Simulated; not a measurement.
Kinetic energies: the exact non-interacting value of the Kohn-Sham orbitals and orbital-free approximations, as 100 (|E| - |E exact|)/|E exact|, negative where the magnitude is too small. Species: N [He] 2s2 2p3; Zr4+ [Kr]. Method: non-relativistic Kohn-Sham, LDA (Slater exchange, Perdew-Wang correlation), spin-polarised, spherical densities, point nucleus; computed with a radial shooting solver on a logarithmic mesh with Libxc functionals. Every spin shell is full or empty, so the densities are truly spherical. Functionals are evaluated on that one density, not self-consistently.

| functional | N | Zr4+ |
|---|---|---|
| exact (hartree) | 53.8601 | 3531.35 |
| Thomas-Fermi | -9.19 | -5.67 |
| von Weizsacker | -19.27 | -55.24 |
| TF + vW/9 | -0.22 | -0.69 |
| LC94 | +0.07 | +0.06 |
| APBEK | +0.15 | +0.13 |
| Perdew 92 | -0.21 | -0.69 |
| LKT | +44.69 | +20.92 |
| PG1 | +37.76 | +16.50 |

Cost: of two timed runs behind this, the shorter took 0.07 s of wall time and the longer 0.13 s, on one thread (processor not recorded).
